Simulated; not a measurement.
Tb(SMe)3 (C₃H₉S₃Tb). The state is a septet with charge 0. Geometry r2SCAN-D4/def2-SVP; atoms count from 1.

Cartesian coordinates in Å:
```
Tb -1.041 0.013 -0.305
S -0.560 1.151 -2.532
C 1.054 0.344 -2.200
H 1.144 -0.166 -1.201
H 1.867 1.085 -2.192
H 1.269 -0.424 -2.956
S -2.031 -2.308 -0.464
C -1.780 -2.419 1.352
H -1.362 -1.491 1.806
H -1.073 -3.226 1.592
H -2.738 -2.617 1.853
S 0.438 0.565 1.713
C 1.095 2.125 0.990
H 0.651 2.365 0.006
H 2.185 2.043 0.865
H 0.881 2.960 1.672
```

In the def2 sets Tb takes a core potential; there is no spin–orbit coupling. With an open 4f shell the SCF may have ended on a state above the lowest.

Q: Estimate the Mulliken populations from the PBE0/def2-TZVP orbitals of the program.

A: 
```csv
atom,charge (e),spin (α − β),d electrons
Tb1,0.83,6.12,11.33
S2,-0.39,-0.03,–
C3,-0.35,0.00,–
H4,0.17,0.00,–
H5,0.16,0.00,–
H6,0.17,0.00,–
S7,-0.40,-0.04,–
C8,-0.32,0.00,–
H9,0.12,0.00,–
H10,0.16,0.00,–
H11,0.15,0.00,–
S12,-0.42,-0.04,–
C13,-0.35,0.00,–
H14,0.15,0.00,–
H15,0.15,0.00,–
H16,0.16,0.00,–
```
Mulliken values depend strongly on the basis.

Q: Where does the spin sit?

A: Summed by element: Tb 6.12, S -0.11, C 0.00, H -0.01, of 6 unpaired in all. Largest on single atoms: Tb1 6.12, S7 -0.04, S12 -0.04.

Q: And the Mayer bond orders between heavy atoms (over 0.3)?

A: Tb1–S2 1.02 (2.55 Å); Tb1–S7 1.11 (2.53 Å); Tb1–S12 1.10 (2.56 Å); S2–C3 1.02 (1.83 Å); S7–C8 0.98 (1.84 Å); S12–C13 0.99 (1.84 Å).
